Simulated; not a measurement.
Reactions of `OP[SiH3]`.

Calculated with an electronic-structure code (gas phase, PBE0-D4/def2-TZVP geometries, no zero-point term in ΔE). CCSD(T)/CBS adds triple-zeta CCSD(T) − MP2 to the extrapolated MP2 energy (def2 sets, frozen cores). This one scheme is used for every species, atoms too. Functionals use def2-TZVPP. No spin–orbit coupling; open shells (•) take unrestricted orbitals. Spin–orbit coupling would lower the free atoms: a little for O, Si. def2 core potentials past Kr. Bonds to As, Ga, Ge, In are less sure, by a few kJ/mol each and by 10 to 20 or more in all where they break to atoms, as the def2 sets lack core-valence functions. Scalar relativity is left out up to krypton. Each species was taken in one conformer, which may not be the lowest. Close contacts that the SMILES don't draw, and that count in the energies: Ga···O 2.19 Å in `OP[SiH2][GaH2]`.

| reaction | PBE-D4 (kJ/mol) |
| --- | --- |
| `OP[SiH3]` + `P[SiH2][GaH2]` → `OP[SiH2][GaH2]` + `[SiH3]P` | -35 |
| `OP[SiH3]` + `O[SiH3]` → `O[SiH2]P[SiH3]` + H₂O | -72 |
| `OP[SiH3]` + `C[O][Ga]([SH])[O]C` → `OP([SiH3])S` + `C[O][GaH][O]C` | 36 |
| `OP[SiH3]` + `[OH][GeH2][SH]` → `[SiH3][GeH2][SH]` + `OPO` | -16 |
| `OP[SiH3]` + `C=N` → `C=NP[SiH3]` + H₂O | -8 |
| `OP[SiH3]` → 5 H• + O• + P• + Si• | 2383 |
| `OP[SiH3]` + `CB[SiH3]` → `[SiH3]P` + `CB(O)[SiH3]` | -176 |
| `OP[SiH3]` + `[SiH3][SiH3]` → `OP[SiH2][SiH3]` + SiH₄ | -6 |
| `OP[SiH3]` + `[AsH2][InH2]` → `O[PH][InH2]` + `[SiH3][AsH2]` | 15 |
| `OP[SiH3]` + `FC[SiH](F)[AlH2]` → `O[P]([AlH2])[SiH3]` + `FC[SiH2]F` | -52 |

(1) Give the CCSD(T)/CBS values in the same order. (Best estimate.)

Largest T1 diagnostic: 0.015, for `C=NP[SiH3]`.

Answers

(1) The calculation gave: -38, -67, 52, -17, -3, 2381, -174, -5, 20, -57 kJ/mol.

Wall times of runs on species here (3 to 13 atoms): PBE-D4/def2-TZVPP single point (26 runs), 0.25 to 17 s each on 2 to 4 threads, plus one NVIDIA H100 GPU for one of the runs; PBE0-D4/def2-TZVP vibrational analysis (23 runs), 0.8 s to 5.7 min each on 2 to 4 threads, plus one NVIDIA H100 GPU for one of the runs. They ran on various AMD EPYC, Arm Neoverse and Intel Xeon processors (where recorded). Some hosts and some GPUs were shared, so the times are rough. The program was a development build.
